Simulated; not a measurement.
Someone proposes this structure and relaxes it. CH4BN (intended: SMILES [H]/N=C/B), H5 moved onto N2.

```xyz
7

H      2.2631    -0.0389     0.0541
N      1.2566    -0.2574     0.0294
C      0.3854     0.6829     0.0311
B     -1.1369     0.3381    -0.0065
H      0.6640    -1.1431    -0.0665
H     -1.9378     1.2063    -0.0050
H     -1.4943    -0.7880    -0.0366
```
Charge 0, spin multiplicity 1.

Level of theory: PBE/def2-TZVP, restricted as run.

After 15 energy evaluations the energy has fallen by 2.47 eV and it keeps the bonding that the shown geometry already has, which is not the intended one. The end point (C2v): minimum.

Final geometry:
Bond lengths (Å): H1–N2 1.027, N2–C3 1.281, N2–H5 1.026, C3–B4 1.401, B4–H6 1.204, B4–H7 1.204; angles (°): H1–N2–C3 122.9, H1–N2–H5 114.3, C3–N2–H5 122.8, N2–C3–B4 179.9, C3–B4–H6 119.1, C3–B4–H7 119.0, H6–B4–H7 122.0.

Another start of this set ends 0.83 eV lower at this level (B1CN1; Cs). Bonds are judged by distance (1.2 times the sum of covalent radii, 1.32 for bridging hydrogen, 1.5 where pieces are held stiffly; atoms across a flat four-ring of two O, N, S or halogen bridges, and doubly bridged s-block atoms, are not joined).
